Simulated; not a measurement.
Reaction (ligand exchange at the Si–N bond): `OCCN[SiH3]` + `OB(O)O[SiH3]` → `OB(O[SiH3])O[SiH3]` + `NCCO`

Gas-phase electronic energies from the program, PBE0-D4/def2-TZVP geometries. CBS: MP2 limit from def2 TZ/QZ plus the TZ coupled-cluster correction, frozen cores. This one scheme is used for every species. Each species was taken in one conformer, which may not be the lowest.

```tsv
species	MP2/def2-TZVPP energy (Eh)
`OCCN[SiH3]`	-500.25424
`OB(O)O[SiH3]`	-542.39197
`OB(O[SiH3])O[SiH3]`	-832.65144
`NCCO`	-210.00566
```

(1) Work out ΔE.

Largest T1 diagnostic among the species: 0.012.

Answers

(1) ΔE = (-832.65144) + (-210.00566) − (-500.25424) − (-542.39197) = -0.01089 Eh = -28.6 kJ/mol. CCSD(T)/CBS gives -31.7 kJ/mol.

In def2-TZVPP, CCSD(T) changes the Hartree–Fock value by +9.5 kJ/mol (the triples alone add +1.4 kJ/mol) and MP2 changes it by +10.9 kJ/mol. From PBE to PBE0 (25 % exact exchange), in def2-TZVPP and without D4, ΔE moves by −3.0 kJ/mol. The D4 term adds −3.3 kJ/mol with B3LYP and −1.9 kJ/mol with PBE0; it sums over pairs of atoms, weighted by their polarisabilities, and B3LYP, whose exchange is more repulsive, gets the larger term.

B3LYP here is the variant with VWN-RPA as its local correlation; programs differ in this.

Wall-clock times of runs on species here: PBE0-D4/def2-TZVP vibrational analysis (3 runs), 1.9 to 4.9 min each. They ran on 2 to 4 threads of Arm Neoverse V1 (where recorded). Some shared hosts; development build.
